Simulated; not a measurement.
Reactions of `C[O][Ga]([F])[SH]`.

Gas-phase electronic energies from the program, PBE0-D4/def2-TZVP geometries. CCSD(T)/CBS adds triple-zeta CCSD(T) − MP2 to the extrapolated MP2 energy (def2 sets, frozen cores). This one scheme is used for every species, atoms too. Open shells (•) are unrestricted, without spin–orbit coupling. Spin–orbit coupling would lower the free atoms: a little for F. Bonds to Ga are less sure, by a few kJ/mol each and by 10 to 20 or more in all where they break to atoms, as the def2 sets lack core-valence functions. Scalar relativity is left out up to krypton. Each species was taken in one conformer, which may not be the lowest.

Q: Order these by ΔE at CCSD(T)/CBS, lowest first. (Best estimate.)
A. `C[O][Ga]([F])[SH]` + `O[SiH3]` → `C[O][Ga]([SH])[O][SiH3]` + H–F
B. `C[O][Ga]([F])[SH]` → `C[O][Ga][F]`• + `[SH]`•
C. `C[O][Ga]([F])[SH]` + H₂S → `C[O][Ga]([SH])[SH]` + H–F
D. `C[O][Ga]([F])[SH]` + CH₄ → `[CH3][Ga]([F])[SH]` + CH₃OH
E. `C[O][Ga]([F])[SH]` + H–F → `C[O][Ga]([F])[F]` + H₂S
F. `C[O][Ga]([F])[SH]` → `[F][GaH][SH]` + `C=O`
G. `C[O][Ga]([F])[SH]` → F• + `C[O][Ga][SH]`•

A: C (-0.13 eV), A (+0.07 eV), E (+0.26 eV), D (+0.55 eV), F (+1.61 eV), B (+3.89 eV), G (+5.74 eV).

Largest T1 diagnostic: 0.017, for `C[O][Ga][SH]`•.

Wall-clock times of runs on species here: PBE0-D4/def2-TZVP vibrational analysis (13 runs), 1.2 s to 5.2 min each. They ran on 2 to 4 threads of AMD EPYC 7R13 (where recorded), plus one NVIDIA H100 GPU for one of the runs. Some shared hosts and GPUs; development build.
